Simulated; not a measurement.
Consider the substitution at a C–C bond: `BN(C)CC` + `[OH][Al]([OH])[Br]` → `C[O][Al]([OH])[Br]` + `BN(C)C`.

Program: an electronic-structure code. Geometries: PBE0-D4/def2-TZVP. ΔE: electronic, gas phase. CCSD(T)/CBS adds triple-zeta CCSD(T) − MP2 to the extrapolated MP2 energy (def2 sets, frozen cores). DFT in def2-TZVPP. For Br outer-core shells are correlated without core-valence functions, which leaves a few kJ/mol of doubt a bond. Scalar relativity is left out up to krypton. Each species was taken in one conformer, which may not be the lowest.

CCSD(T)/CBS gives +14.9 kcal/mol.

Task: Another level gave +11.8 kcal/mol. Which?
A. HF/def2-TZVPP
B. BHLYP/def2-TZVPP
C. MP2/def2-TZVPP
D. CCSD/def2-TZVPP

Result: B. BHLYP 11.8, CCSD/def2-TZVPP 13.8, MP2/def2-TZVPP 15.6, HF/def2-TZVPP 10.2 kcal/mol.

Largest T1 diagnostic among the species: 0.012.

In def2-TZVPP, CCSD(T) changes the Hartree–Fock value by +4.1 kcal/mol (the triples alone add +0.4 kcal/mol) and MP2 changes it by +5.4 kcal/mol. Leaving LDA and LC-ωPBE aside and taking each functional with its dispersion term where it has one, the values, not all of them listed here, spread over 2.7 kcal/mol, from BLYP-D4 to PBE-QIDH. LDA lies +2.0 kcal/mol from PBE without D4. At CCSD(T), def2-SVP lies −3.2 kcal/mol from the extrapolated value and def2-TZVPP −0.6 kcal/mol.

CCSD(T)/CBS has its own doubt, a few kJ/mol and more with outer-core shells, so smaller differences from it don't rank the levels.

Wall-clock times of runs on species here (6 to 15 atoms): BLYP-D4/def2-TZVPP single point (4 runs), 1.6 to 6.5 s each; CCSD(T)/def2-SVP single point (4 runs), 3.7 to 16 s each; PBE0-D4/def2-TZVP relaxation (4 runs), 22 to 60 s each; PBE0-D4/def2-TZVP vibrational analysis (4 runs), 88 s to 17 min each. They ran on 2 to 4 threads of Intel Xeon at 2.5 GHz or Intel Xeon at 2.6 GHz (where recorded). Some hosts were shared, and the program was a development build.
